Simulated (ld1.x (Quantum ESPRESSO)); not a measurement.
## gallium (Ga): PAW pseudisation with BLYP, fully relativistic reference atom.

| Item | Value |
| --- | --- |
| Element | Ga |
| Generator | ld1.x (Quantum ESPRESSO) 7.5 |
| Type | PAW |
| Functional | BLYP |
| Relativity | fully relativistic |
| Frozen core | [Ar] 3d10 |
| Valence charge | 3 |
| Reference configuration | 4s2 4p1 |
| Partial waves | 4s (bound): rcut 1.55, rcutus 1.85 bohr; 4s channel at 1.2 Ry: rcut 1.55, rcutus 1.85 bohr; 4p (bound): rcut 1.75, rcutus 2.00 bohr; 4p channel at 0.5 Ry: rcut 1.75, rcutus 2.00 bohr; 4d channel at 0.1 Ry: rcut 1.55, rcutus 1.95 bohr; 4d channel at 0.7 Ry: rcut 1.55, rcutus 1.95 bohr |
| Local potential | all-electron potential smoothed inside 1.60 bohr (lloc = -1) |
| Core correction | a·sin(br)/r model core inside 1.55 bohr |
| Augmentation charge | BESSEL, radius 1.10 bohr |

Open shells are filled in proportion to 2j + 1 (rel_dist='average').

Problem. Does this generation succeed?

Solution. No. ld1.x (Quantum ESPRESSO) 7.5 stopped with "new_paw_hamiltonian: negative rho": the spherical valence density built from the smooth waves and the augmentation charge turned negative at some radius.

The calculation behind this lasted 0.18 s of wall time on one thread (processor not recorded).
